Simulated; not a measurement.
Reactions of `N#CC(F)(F)F`.

Program: an electronic-structure code. Geometries: PBE0-D4/def2-TZVP. ΔE: electronic, gas phase. CCSD(T)/CBS adds triple-zeta CCSD(T) − MP2 to the extrapolated MP2 energy (def2 sets, frozen cores). This one scheme is used for every species. def2 core potentials past Kr. For Br, Sn outer-core shells are correlated without core-valence functions, which leaves a few kJ/mol of doubt a bond. Scalar relativity is left out up to krypton. Each species was taken in one conformer, which may not be the lowest.

```tsv
reaction	HF/CBS(def2) (eV)	CCSD(T)/CBS(def2) (eV)
`N#CC(F)(F)F` + `CCl` → `N#CCCl` + trifluoromethane	-0.45	-0.39
`N#CC(F)(F)F` + `OBO` → `N#COBO` + trifluoromethane	0.13	0.34
`N#CC(F)(F)F` + HBr → `FC(F)(F)Br` + `C#N`	0.19	0.09
`N#CC(F)(F)F` + `[OH][SnH3]` → `FC(F)(F)[O][SnH3]` + `C#N`	-0.92	-0.74
```

Largest T1 diagnostic: 0.015, for `N#COBO`.

Wall times of runs on species here: PBE0-D4/def2-TZVP vibrational analysis (10 runs), 3.5 s to 2.8 min each. They ran on 2 to 4 threads of various AMD EPYC, Arm Neoverse and Intel Xeon processors (where recorded). Some shared hosts; development build.
